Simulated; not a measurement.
The mean radii <r> (bohr) of the occupied orbitals of an atom or ion are listed with their occupations. All-electron calculation, non-relativistic Kohn-Sham, LDA (Slater exchange, Perdew-Wang correlation), spin-unpolarised, spherical densities, point nucleus. Program: a radial shooting solver on a logarithmic mesh with Libxc functionals.

| orbital | occ. | <r> |
|---|---|---|
| 1s | 2 | 0.01760 |
| 2s | 2 | 0.07386 |
| 2p | 6 | 0.06233 |
| 3s | 2 | 0.1850 |
| 3p | 6 | 0.1758 |
| 3d | 10 | 0.1528 |
| 4s | 2 | 0.4006 |
| 4p | 6 | 0.4017 |
| 4d | 10 | 0.4019 |
| 4f | 14 | 0.3992 |
| 5s | 2 | 0.8578 |
| 5p | 6 | 0.9060 |
| 5d | 10 | 1.050 |
| 6s | 2 | 1.885 |
| 6p | 1 | 2.077 |

Name the element and its charge.

Answer. Z = 86, radon, charge +5: Rn5+ in [Hg] 6p1. The 1s radius gives Z: for a bare nucleus <r> = 1.5/Z, 0.01744 bohr for Z = 86, and screening makes it slightly larger (0.01760 here). The occupations add up to 81, and the charge is Z minus that.

Run time: the run behind this needed 0.12 s on one thread (processor not recorded).
